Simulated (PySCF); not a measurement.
Molecule: SMILES n1cc(F)cc(F)c1, C₅H₃F₂N.

Numbering as in the mapped SMILES `[F:1][c:2]1[cH:3][n:4][cH:5][c:6]([F:7])[cH:8]1`. Hydrogens are named by the atom that carries them.

Spin–spin couplings on one PBE0-D3(BJ)/def2-SVP geometry, PySCF, gas phase, non-relativistic, equivalent pairs averaged (spin–dipole term only in couplings to heteroatoms); isotopes ¹⁹F, ¹³C, ¹H, ¹⁵N; functional B3LYP.

**Question.** How do the couplings (Hz) change with the basis set? Times are CPU seconds on shared hosts with different chips, so compare them loosely. Far from the basis limit: pcJ-0, 6-31G*, def2-TZVP, cc-pVTZ.

**Answer.** 
```tsv
basis set	functions	¹J(F1,C2)	¹J(C3,H(C3))	¹J(C8,H(C8))	¹J(C2,C8)	¹J(C2,C3)	¹J(C3,N4)	²J(N4,H(C3))	core-s
pcJ-0	113	-410.1	176.3	159.2	56.3	50.8	7.0	-11.0	12
6-31G*	118	-202.0	189.5	170.5	92.1	86.5	-10.5	-9.3	17
pcJ-1	246	-333.8	194.9	173.9	74.4	71.9	-1.2	-12.6	36
def2-TZVP	266	-363.3	185.3	164.2	74.9	72.6	0.0	-13.0	42
cc-pVTZ	282	-327.5	175.2	155.9	79.9	77.8	-2.5	-12.2	46
```

The Fermi-contact term samples the wavefunction at the nucleus, which is why sets with added tight s functions (names with J) are made for couplings.
